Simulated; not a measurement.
The numbers below are computed, except where a source is named.
Species: the curium ion Cm32+. Configuration: [Kr] 4d10 4f14 5s2 5p2.

Code: a radial shooting solver on a logarithmic mesh with Libxc functionals. Model: Dirac Kohn-Sham, exchange-only PBE, spin-unpolarised, spherical densities, finite nucleus; open shells fill j = l - 1/2 first; Fermi nuclear charge, rms radius 5.8153 fm.

Energy parts (hartree):
total: -30876.3788
kinetic: 38796.3109
electron-nucleus: -78270.1403
Hartree: 9073.6318
exchange: -476.1812

Orbitals (lengths in bohr, moments of r in powers of bohr; r(max) is where P^2 peaks; r(90%) holds 90 % of the orbital's charge):
| orbital | occ. | eigenvalue (hartree) | r(90%) | <r^4> | <1/r> | r(max) | small-component weight |
|---|---|---|---|---|---|---|---|
| 1s1/2 | 2 | -4752.820 | 0.0238 | 1.560e-07 | 132.4 | 0.007512 | 1.41e-01 |
| 2s1/2 | 2 | -930.8824 | 0.0840 | 0.00002066 | 33.82 | 0.04546 | 3.35e-02 |
| 2p1/2 | 2 | -901.3967 | 0.0724 | 0.00001162 | 33.84 | 0.03201 | 3.37e-02 |
| 2p3/2 | 4 | -727.1220 | 0.0867 | 0.00002363 | 23.95 | 0.04147 | 2.80e-02 |
| 3s1/2 | 2 | -263.6150 | 0.204 | 0.0007298 | 12.27 | 0.1285 | 1.16e-02 |
| 3p1/2 | 2 | -249.9431 | 0.196 | 0.0006118 | 12.19 | 0.1185 | 1.16e-02 |
| 3p3/2 | 4 | -209.2102 | 0.222 | 0.001023 | 9.566 | 0.1372 | 9.88e-03 |
| 3d3/2 | 4 | -187.5160 | 0.198 | 0.0006382 | 9.471 | 0.1050 | 9.78e-03 |
| 3d5/2 | 6 | -179.4354 | 0.205 | 0.0007374 | 8.966 | 0.1099 | 9.37e-03 |
| 4s1/2 | 2 | -93.12600 | 0.424 | 0.01406 | 5.306 | 0.2843 | 4.34e-03 |
| 4p1/2 | 2 | -86.81794 | 0.425 | 0.01403 | 5.205 | 0.2795 | 4.25e-03 |
| 4p3/2 | 4 | -75.74734 | 0.475 | 0.02188 | 4.310 | 0.3146 | 3.62e-03 |
| 4d3/2 | 4 | -65.69855 | 0.476 | 0.02176 | 4.146 | 0.3010 | 3.41e-03 |
| 4d5/2 | 6 | -63.65968 | 0.490 | 0.02444 | 3.971 | 0.3107 | 3.27e-03 |
| 4f5/2 | 6 | -50.46799 | 0.480 | 0.02198 | 3.743 | 0.2597 | 2.95e-03 |
| 4f7/2 | 8 | -49.90094 | 0.487 | 0.02316 | 3.678 | 0.2638 | 2.89e-03 |
| 5s1/2 | 2 | -44.03918 | 0.795 | 0.1779 | 2.596 | 0.5633 | 1.74e-03 |
| 5p1/2 | 2 | -41.30233 | 0.814 | 0.1939 | 2.517 | 0.5717 | 1.67e-03 |
| 5p3/2 | 0 | -37.78031 | 0.886 | 0.2731 | 2.206 | 0.6292 | 1.49e-03 |

The highest occupied level is 5p1/2 at -1123.9 eV. The density falls to 0.001 e/bohr^3 at r = 1.30 bohr. Summed over all electrons, <r^2> = 5.645 bohr^2, which gives a Langevin (diamagnetic) susceptibility term of -4.47 x 10^-6 cm^3/mol. For comparison, the ionisation energy in NIST's Atomic Spectra Database is 1140 eV (theoretical). In exact Kohn-Sham theory the highest level is minus the ionisation energy, but local and semilocal functionals leave it too shallow, through self-interaction and a potential that decays too fast; potentials with the right tail come closer.

Beside tabulated values, note that spin-unpolarised runs miss the spin-polarisation part of the exchange energy of open shells.

The run behind this took 0.12 s of wall time on one thread (processor not recorded).
